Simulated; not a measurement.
Reaction (ligand exchange at a Ge–C bond): `CC#[C][GeH2][Cl]` + HBr → `[Cl][GeH2][Br]` + `C#CC`

Calculated with an electronic-structure code (gas phase, PBE0-D4/def2-TZVP geometries, no zero-point term in ΔE). CBS: MP2 limit from def2 TZ/QZ plus the TZ coupled-cluster correction, frozen cores. This one scheme is used for every species. DFT in def2-TZVPP. For Br, Ge outer-core shells are correlated without core-valence functions, which leaves a few kJ/mol of doubt a bond. Scalar relativity is left out up to krypton.

```json
{"level": "BHLYP-D4", "ΔE (kcal/mol)": "-15.4"}
{"level": "CCSD(T)/def2-TZVPP", "ΔE (kcal/mol)": "-12.1"}
```

Problem. What does CCSD(T)/CBS give? (An estimate is asked.)

Solution. Computed: -13.7 kcal/mol. The listed levels differ from it by -1.7, 1.6 kcal/mol.

Largest T1 diagnostic among the species: 0.011.

At CCSD(T), def2-SVP lies +1.8 kcal/mol from the extrapolated value and def2-TZVPP +1.6 kcal/mol. Leaving LDA and LC-ωPBE aside and taking each functional with its dispersion term where it has one, the values, not all of them listed here, spread over 1.6 kcal/mol, from BHLYP-D4 to B97M-V. LDA lies +1.1 kcal/mol from PBE without D4.

CCSD(T)/CBS has its own doubt, a few kJ/mol and more with outer-core shells, so smaller differences from it don't rank the levels.

Wall times of runs on species here (2 to 10 atoms): LC-wPBE/def2-TZVPP single point (3 runs), 0.55 to 3.1 s each; PBE0-D4/def2-TZVP vibrational analysis (4 runs), 3.5 s to 3.3 min each. They ran on 2 to 4 threads of AMD EPYC 7R13 or Arm Neoverse V1 (where recorded). Some hosts were shared with other jobs. The program was a development build.
